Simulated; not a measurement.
C$_{2}$H$_{7}$FSi$_{2}$ (`FC[SiH]1C[SiH2]1`). The species carries charge 0 and has multiplicity 1.

```xyz
12

F    -2.444    1.012    0.405
C    -1.069    1.228    0.400
Si   -0.171   -0.423    0.575
C     0.407   -1.268   -0.934
Si    2.133   -0.506   -0.404
H    -0.826    1.911    1.220
H    -0.791    1.711   -0.541
H    -0.668   -1.229    1.714
H     0.384   -2.355   -0.919
H     0.007   -0.868   -1.863
H     1.707    0.915   -0.786
H     1.331   -0.128    1.132
```

Task: What are the harmonic wavenumbers in cm⁻¹ at PBE0-D4/def2-TZVP (finite differences of forces, unscaled)? (An estimate is asked.)

Result: the program gave: 53, 114, 184, 251, 399, 407, 542, 624, 634, 667, 718, 793, 833, 846, 859, 898, 967, 1055, 1237, 1288, 1310, 1395, 1459, 1635, 1993, 2250, 3053, 3111, 3122, 3196.

Task: Is this a minimum?

Result: Yes, all 30 modes are real.

Task: Give the ideal-gas thermochemistry at 298.15 K and 1 bar (rigid rotor, harmonic oscillator; point group C1, symmetry number 1).

Result: Zero-point energy 214.7 kJ/mol; H(298) − E = 236.2 kJ/mol; entropy 352.8 J/(mol·K), of which translation 167.0, rotation 114.8, vibration 71.0; G(298) − E = 131.0 kJ/mol. Modes under 100 cm⁻¹ are hindered rotations or soft bends, so the harmonic entropy is rough.

Task: Rotational constants (cm⁻¹)?

Result: 0.2564, 0.04856, 0.04632.

Wall-clock times of runs on this molecule (12 atoms): PBE0-D4/def2-TZVP relaxation, 42 s; PBE0-D4/def2-TZVP vibrational analysis, 3 min. They ran on 4 threads of Arm Neoverse V2. The hosts were shared, and the program was a development build.
